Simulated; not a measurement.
Coupled-cluster diagnostics for Ge2C5 (the lowest singlet isomer of a short search).

Geometry of the singlet (r2SCAN-D4/def2-SVP):

```xyz
7

Ge   -2.1384   -0.6015   -0.6588
Ge    0.1806   -0.4771   -2.2601
C     1.4419    0.3474    0.1894
C    -1.5058   -0.0968    0.9691
C     1.4411    0.0610   -1.0657
C    -0.3555    0.2512    1.4304
C     0.9361    0.5157    1.3957
```

Correlated methods freeze 23 core orbitals; core or outer-core shells of Ge are correlated, in sets that lack core-valence functions. The structure comes from a short search, and lower isomers may exist.

Task: Estimate the CCSD(T) correlation energy, the shares of MP2 and (T), T1 and the reference's ⟨S²⟩ for: charge 0, singlet, own geometry in def2-SVP; charge 1, doublet, vertical in def2-SVP; and the rough time on 4 threads of Arm Neoverse V1 on a shared host.

Result: 
```
                          state     basis  correlation (eV)  MP2 share (%)  (T) share (%)     T1  ⟨S²⟩ (pure)  wall time                                              remarks
charge 0, singlet, own geometry  def2-SVP           -30.874           96.1            6.6  0.028  0.00 (0.00)       53 s                    large T1, restricted SCF unstable
    charge 1, doublet, vertical  def2-SVP           -27.742           86.6            5.6  0.058  2.61 (0.75)      2 min  flagged by the program, large T1, spin-contaminated
```
Customary marks for T1 are 0.02 (closed shells), 0.045 (open shells) and about 0.05 (3d metals). T1 exceeds 0.02 in 2 of 2 rows and 0.045 in 1; the higher it lies, the less the single-reference result can be trusted.
